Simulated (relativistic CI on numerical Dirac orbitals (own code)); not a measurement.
# Inner-shell lines of Br10+

Method of calculation: Dirac-Coulomb-Breit CI, separate exchange-only KLI orbitals for each configuration, model QED (radiative potential, 1s self-energy scaled to tabulated hydrogen-like ionisation energies), unscaled Slater integrals (own radial code, finite nucleus).

Configurations in the expansion (outside the closed core 1s2 2s2 3s2 3p6): 2p⁶3d⁷, 2p⁵3d⁸, 2p⁵3d⁷4s. Levels of other configurations are missing.

The table holds the strongest lines. The upper levels have an inner-shell vacancy. Auger decay, open to those above the ionisation limit, is not computed, and radiative decays to configurations outside the model are missing too. Absolute energies can be off by a few tenths of a per cent, and with unscaled integrals term splittings come out 10 to 25 % too wide, so close lines can change order. LS names give the leading component, which can be well under half, for lower levels too. Brackets number the levels in order of energy.

```
 E (eV)                Upper               Lower   A (s⁻¹)  gA (s⁻¹)
1497.07   2p⁵3d⁸ ²G°9/2 [25]    2p⁶3d⁷ ²G9/2 [6]  1.14e+13  1.14e+14
1499.08   2p⁵3d⁸ ⁴G°9/2 [21]    2p⁶3d⁷ ⁴F9/2 [1]  1.36e+13  1.36e+14
1499.09   2p⁵3d⁸ ²G°7/2 [32]    2p⁶3d⁷ ²G7/2 [9]  1.45e+13  1.16e+14
1499.76   2p⁵3d⁸ ²D°5/2 [43]   2p⁶3d⁷ ²F7/2 [17]  2.19e+13  1.32e+14
1500.85  2p⁵3d⁸ ²H°11/2 [37]  2p⁶3d⁷ ²H11/2 [10]  1.33e+13  1.59e+14
1501.02   2p⁵3d⁸ ²P°3/2 [48]   2p⁶3d⁷ ²D5/2 [19]  2.78e+13  1.11e+14
1501.53   2p⁵3d⁸ ⁴P°3/2 [35]    2p⁶3d⁷ ⁴P5/2 [7]  2.75e+13  1.10e+14
1502.19   2p⁵3d⁸ ²G°9/2 [41]  2p⁶3d⁷ ²H11/2 [10]  3.29e+13  3.29e+14
1502.21   2p⁵3d⁸ ²G°9/2 [25]    2p⁶3d⁷ ⁴F9/2 [1]  1.11e+13  1.11e+14
1502.24   2p⁵3d⁸ ²D°3/2 [47]   2p⁶3d⁷ ²F5/2 [16]  2.85e+13  1.14e+14
1503.50   2p⁵3d⁸ ²F°7/2 [39]    2p⁶3d⁷ ²G9/2 [6]  2.31e+13  1.85e+14
1503.87   2p⁵3d⁸ ⁴D°7/2 [30]    2p⁶3d⁷ ⁴F9/2 [1]  2.35e+13  1.88e+14
1504.58   2p⁵3d⁸ ²G°7/2 [44]   2p⁶3d⁷ ²H9/2 [13]  2.78e+13  2.22e+14
1507.08   2p⁵3d⁸ ²G°7/2 [44]    2p⁶3d⁷ ²G9/2 [6]  1.81e+13  1.45e+14
1543.37   2p⁵3d⁸ ²G°9/2 [53]  2p⁶3d⁷ ²H11/2 [10]  1.86e+13  1.86e+14
1544.35   2p⁵3d⁸ ²D°5/2 [61]   2p⁶3d⁷ ²F7/2 [17]  2.28e+13  1.37e+14
1547.14   2p⁵3d⁸ ²H°9/2 [58]   2p⁶3d⁷ ²H9/2 [13]  1.29e+13  1.29e+14
1547.94   2p⁵3d⁸ ²H°9/2 [58]  2p⁶3d⁷ ²H11/2 [10]  1.29e+13  1.29e+14
1548.40   2p⁵3d⁸ ²F°5/2 [57]    2p⁶3d⁷ ²G7/2 [9]  2.49e+13  1.49e+14
1550.69   2p⁵3d⁸ ²F°7/2 [62]   2p⁶3d⁷ ²H9/2 [13]  2.01e+13  1.61e+14
```

Time and hardware: the calculation behind this took 0.37 s of wall time on one thread (processor not recorded).
